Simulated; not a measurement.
Molecule: MgO, charge 0, multiplicity 3. 
Coordinates optimised at B3LYP-D3(BJ)/def2-TZVP:
```
Mg
O 1 1.8911
```
Charge 0, spin multiplicity 3. This triplet is a low-lying excited state of MgO, whose ground state is a singlet; the values below are for electron attachment to the triplet.

Property: vertical electron affinity (to the doublet state of charge -1; a negative value means that the extra electron is unbound and the number depends on the basis; each state is the SCF solution reached for its spin; for the doublet the Hartree-Fock reference is unstable and T1 is 0.065), in eV. Cores are frozen in MP2, double hybrids, RPA and coupled cluster. Open shells: UHF or UKS. Spin-orbit coupling is left out. No relativistic terms. Rows without aug- sets lack part of the diffuse shells that anions need, so they hang on the basis. 

```
level                 program  vertical electron affinity (eV)
--------------------  -------  -------------------------------
SVWN5/def2-TZVPD      unnamed                             2.41
r2SCAN/def2-TZVPD     unnamed                             1.67
B3LYP/def2-TZVPD      unnamed                             1.74
PBE0/def2-TZVPD       unnamed                             1.53
BHLYP/def2-TZVPD      unnamed                             1.16
CAM-B3LYP/def2-TZVPD  unnamed                             1.57
wB97M-V/def2-TZVPD    unnamed                             1.53
wB97X/def2-TZVPD      unnamed                             1.59
CCSD/def2-SVPD        unnamed                             1.30
CCSD/def2-TZVPPD      unnamed                             1.27
CCSD/def2-QZVPPD      unnamed                             1.30
CCSD(T)/def2-SVPD     unnamed                             1.69
CCSD(T)/def2-TZVPPD   unnamed                             1.69
CCSD(T)/def2-QZVPPD   unnamed                             1.73
```
